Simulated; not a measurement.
Reactions of C$_{3}$H$_{4}$BF (`C#CB(C)F`).

Calculated with an electronic-structure code (gas phase, PBE0-D4/def2-TZVP geometries, no zero-point term in ΔE). CBS: MP2 limit from def2 TZ/QZ plus the TZ coupled-cluster correction, frozen cores. This one scheme is used for every species. Functionals use def2-TZVPP. For Ge, Se outer-core shells are correlated without core-valence functions, which leaves a few kJ/mol of doubt a bond. Scalar relativity is left out up to krypton. Each species was taken in one conformer, which may not be the lowest.

```csv
reaction,ωB97X-V (kcal/mol),PBE-D4 (kcal/mol),r2SCAN-D4 (kcal/mol),CCSD(T)/CBS(def2) (kcal/mol)
`C#CB(C)F` + `NCF` → `CB(F)C(N)F` + `C#C`,14.2,15.7,15.8,15.0
`C#CB(C)F` + `C[SeH]` → `C#CC[SeH]` + `CBF`,17.5,17.5,18.8,18.1
`C#CB(C)F` + `C[SeH]` → `C#C[Se]C` + `CBF`,18.2,17.6,18.9,18.5
`C#CB(C)F` + H₂O → `CB(O)F` + `C#C`,-24.2,-21.8,-23.3,-23.0
`C#CB(C)F` + `B[SiH](N)F` → `B[Si](C)(N)F` + `C#CBF`,2.0,2.0,2.0,1.6
`C#CB(C)F` + `O[SiH3]` → `CB(F)O[SiH3]` + `C#C`,-23.8,-20.9,-22.7,-23.8
`C#CB(C)F` + `[OH][GeH]([F])[F]` → `C[O][GeH]([F])[F]` + `C#CBF`,25.8,26.9,27.6,26.8
```

Largest T1 diagnostic: 0.015, for `C#CBF`.

Wall times of runs on species here (3 to 12 atoms): PBE0-D4/def2-TZVPP single point (17 runs), 0.2 to 4.4 s each; PBE0-D4/def2-TZVP vibrational analysis (15 runs), 0.8 s to 3.4 min each. They ran on 2 to 4 threads of various AMD EPYC, Arm Neoverse and Intel Xeon processors (where recorded). Some hosts were shared, so the times are rough. The program was a development build.
